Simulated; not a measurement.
Compare A (`CC1([SiH3])C[SiH2]1`) with its isomer B (`C[SiH]1C[SiH2]C1`).

Gas-phase electronic energies from the program, PBE0-D4/def2-TZVP geometries. CCSD(T)/CBS adds triple-zeta CCSD(T) − MP2 to the extrapolated MP2 energy (def2 sets, frozen cores). DFT in def2-TZVPP. B3LYP here is the variant with VWN-RPA as its local correlation; programs differ in this.

Question: Which is lower in electronic energy at CCSD(T)/CBS, and by how much? (Estimate.)

Answer: the program gave: B, by 41.9 kcal/mol.

Question: Give E(B) − E(A) in kcal/mol with HF/def2-TZVPP, PBE0-D4, MP2/def2-TZVPP, B3LYP, PBE-D4, B3LYP-D4, B2PLYP. (An estimate is asked.)

Answer: The calculation gave: HF/def2-TZVPP -43.0, PBE0-D4 -42.7, MP2/def2-TZVPP -41.4, B3LYP -41.5, PBE-D4 -40.9, B3LYP-D4 -41.0, B2PLYP -41.7. None reverses the order clearly.

Largest T1 diagnostic: 0.011.

In def2-TZVPP, CCSD(T) changes the Hartree–Fock value by +1.9 kcal/mol (the triples alone add +0.6 kcal/mol) and MP2 changes it by +1.6 kcal/mol. From PBE to PBE0 (25 % exact exchange), in def2-TZVPP and without D4, E(B) − E(A) moves by −1.8 kcal/mol.

Wall times of runs on species here (15 atoms): PBE-D4/def2-TZVPP single point (2 runs), 3 to 3.3 s each; CCSD(T)/def2-TZVPP single point (2 runs), 9.5 to 10 min each. They ran on 4 threads of AMD EPYC 7B13. The hosts were shared with other jobs. The program was a development build.
